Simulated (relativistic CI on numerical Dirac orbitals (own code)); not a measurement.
## Crystal-field levels of Sg4+, 6d2

Calculated by Dirac-Coulomb-Breit CI, separate exchange-only KLI orbitals for each configuration, model QED (radiative potential, 1s self-energy scaled to tabulated hydrogen-like ionisation energies), valence Slater integrals scaled by 0.75, one configuration in a parametric crystal field (own radial code).

Field parameters in Wybourne normalisation: D3d B²₀ = −7Dσ, B⁴₀ = −14Dq − 21Dτ, B⁴₃ = −14√(10/7) Dq; D4h B²₀ = −7Ds, B⁴₀ = 21(Dq − Dt), B⁴₄ = 21√(5/14) Dq. The field is a parameter set, without covalency.

S and J are read from ⟨S²⟩ = S(S + 1) and ⟨J²⟩ = J(J + 1) of each level; they are not fictitious spins.

D3d, 10Dq = 18750, Dσ = -320, Dτ = -230 cm⁻¹, the lowest 10 levels:

| E (cm⁻¹) | Degeneracy | Irrep | S | J |
| --- | --- | --- | --- | --- |
| 0.0 | 2 | E | 0.93 | 2.31 |
| 379 | 1 | A1 | 0.92 | 2.41 |
| 1406 | 2 | E | 0.88 | 2.37 |
| 9673 | 2 | E | 0.99 | 3.15 |
| 10109 | 1 | A1 | 0.86 | 2.82 |
| 10593 | 1 | A2 | 0.99 | 3.16 |
| 13716 | 2 | E | 0.50 | 3.21 |
| 15311 | 1 | A1 | 0.51 | 3.21 |
| 16341 | 2 | E | 0.35 | 2.95 |
| 22389 | 1 | A2 | 1.00 | 3.01 |

D4h, 10Dq = 27850, Ds = 1020, Dt = -60 cm⁻¹, the lowest 10 levels:

```tsv
E (cm⁻¹)	Degeneracy	Irrep	S	J
0.0	1	A1	0.94	2.42
1012	2	E	0.93	2.53
1648	1	B1	0.89	2.48
2354	1	B2	0.87	2.50
9542	2	E	0.98	3.17
10027	1	A1	0.87	3.02
10915	1	A2	1.00	3.20
13471	1	B2	0.37	3.26
14346	1	B1	0.32	3.00
16226	2	E	0.30	3.24
```

The free-ion ground term has S = 1. Every field shown keeps that spin.

Levels of this model without a field, named by their leading LS term (the scale mimics covalency, so terms lie below those of the real free ion): ³F2 0, ³F3 11077, ³P0 11787, ³P2 17458, ³F4 17708, ³P1 19264, ¹G4 28536, ³P2 31321 cm⁻¹.
